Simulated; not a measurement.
Correlation energies from several functionals, in hartree. Species: Kr [Kr]; Al3+ [Ne]; F6+ [He] 2s1; B4+ 1s1; Kr3+ [Ar] 3d10 4s2 4p3. Method: non-relativistic Kohn-Sham, exchange-only B88, spin-polarised, spherical densities, point nucleus; computed with a radial shooting solver on a logarithmic mesh with Libxc functionals. Every spin shell is full or empty, so the densities are truly spherical. Functionals are evaluated on that one density, not self-consistently.

| functional | Kr | Al3+ | F6+ | B4+ | Kr3+ |
|---|---|---|---|---|---|
| PW92 | -3.2670 | -0.84868 | -0.23346 | -0.040561 | -3.0849 |
| VWN5 | -3.2816 | -0.85306 | -0.23452 | -0.040490 | -3.0996 |
| Chachiyo | -3.2194 | -0.83359 | -0.22985 | -0.040136 | -3.0394 |
| PBEsol | -2.0118 | -0.45059 | -0.075143 | -0.0086951 | -1.8645 |
| P86 | -2.0040 | -0.43113 | -0.076235 | 0.0041361 | -1.8542 |
| PW91 | -1.9091 | -0.42319 | -0.072574 | -0.0083110 | -1.7736 |
| AM05 | -3.0188 | -0.76572 | -0.20440 | -0.035404 | -2.8533 |
| TPSS | -1.7651 | -0.38564 | -0.055940 | 0 | -1.6311 |
| revTPSS | -1.7924 | -0.39482 | -0.058315 | 0 | -1.6540 |
| Tao-Mo | -1.6828 | -0.34608 | -0.040443 | 0 | -1.5569 |

Cost: 5 timed runs behind this took 0.06 to 0.19 s of wall time each (median 0.1 s), on one thread of Arm Neoverse V1. The hosts were shared with other jobs, which can slow a run.
